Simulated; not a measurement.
Consider the formal exchange of groups at the Si–N bond: `N[Si](O)(F)Cl` + `CNC1(O)C=N1` → `CN[Si](O)(F)Cl` + `NC1(O)C=N1`.

Isolated molecules relaxed with PBE0-D4/def2-TZVP; ΔE leaves out vibrations. CCSD(T)/CBS adds triple-zeta CCSD(T) − MP2 to the extrapolated MP2 energy (def2 sets, frozen cores). Functionals use def2-TZVPP. One conformer a species, not always the lowest.

`N[Si](O)(F)Cl`:

```xyz
8

N     1.064    0.057    0.582
Si   -0.454   -0.274   -0.075
O    -0.662    0.451   -1.511
F    -0.727   -1.801   -0.392
Cl   -1.832    0.287    1.319
H     1.221   -0.012    1.573
H     1.904   -0.105    0.050
H    -0.515    1.397   -1.545
```

`CNC1(O)C=N1`:

Cartesian coordinates in Å:
```
C -0.204 1.269 1.039
N 0.668 0.164 0.677
C 0.253 -0.551 -0.458
O 0.393 0.187 -1.634
C -0.644 -1.663 -0.377
N 0.558 -2.001 -0.552
H -1.196 0.880 1.279
H 0.187 1.750 1.937
H -0.314 2.027 0.253
H 1.617 0.489 0.535
H 0.296 -0.406 -2.386
H -1.614 -2.145 -0.314
```

`CN[Si](O)(F)Cl`:

Z-matrix (Å, degrees):
```
C
N 1 1.451
H 1 1.095 2 112.9
H 1 1.093 2 110.8 3 121.9
H 1 1.092 2 109.6 3 -119.8
Si 2 1.687 1 124.0 3 90.8
H 2 1.008 1 114.0 3 -63.4
F 6 1.587 2 105.6 1 -179.5
O 6 1.623 2 112.4 1 57.8
Cl 6 2.037 2 115.4 1 -61.4
H 9 0.959 6 116.3 2 49.2
```

`NC1(O)C=N1`:

Cartesian coordinates in Å:
```
N 0.267 0.733 -1.140
C -0.130 -0.084 -0.065
O -1.087 -0.970 -0.518
C -0.008 0.295 1.305
N 0.838 -0.584 0.958
H 0.445 0.173 -1.964
H 1.085 1.278 -0.909
H -1.156 -1.684 0.121
H -0.254 0.843 2.212
```

| level | ΔE (kJ/mol) | difference from CCSD(T)/CBS |
| --- | --- | --- |
| PBE-D4 | 5.6 | -3.1 |
| r2SCAN-D4 | 7.3 | -1.4 |
| PBE0-D4 | 6.6 | -2.1 |
| ωB97M-V | 9.0 | 0.3 |
| r2SCAN | 7.4 | -1.3 |
| PBE0 | 7.2 | -1.5 |
| HF/def2-TZVPP | 8.4 | -0.3 |
| MP2/def2-TZVPP | 9.3 | 0.6 |
| SCS-MP2/def2-TZVPP | 8.7 | 0.0 |
| CCSD/def2-TZVPP | 8.8 | 0.1 |
| CCSD(T)/def2-TZVPP | 8.7 | 0.0 |
| MP2/def2-QZVPP | 9.2 | 0.5 |
| SCS-MP2/def2-QZVPP | 8.6 | -0.1 |
| HF/CBS(def2) | 8.1 | -0.6 |
| MP2/CBS(def2) | 9.2 | 0.5 |
| CCSD/CBS(def2) | 8.8 | 0.1 |
| CCSD(T)/CBS | 8.7 | 0 |

Largest T1 diagnostic among the species: 0.012.

CCSD(T)/CBS has its own doubt, a few kJ/mol and more with outer-core shells, so smaller differences from it don't rank the levels.

Wall times of runs on species here (8 to 12 atoms): PBE-D4/def2-TZVPP single point (4 runs), 2.7 to 3.1 s each; r2SCAN-D4/def2-TZVPP single point (4 runs), 4.8 to 5.5 s each; B97M-V/def2-TZVPP single point (2 runs), 7 to 9.5 s each; MP2/def2-QZVPP single point (4 runs), 19 to 34 s each; PBE0-D4/def2-TZVP relaxation (4 runs), 39 to 59 s each; CCSD(T)/def2-TZVPP single point (4 runs), 1.8 to 5 min each. They ran on 2 to 4 threads of various AMD EPYC and Arm Neoverse processors. The hosts were shared, and the program was a development build.
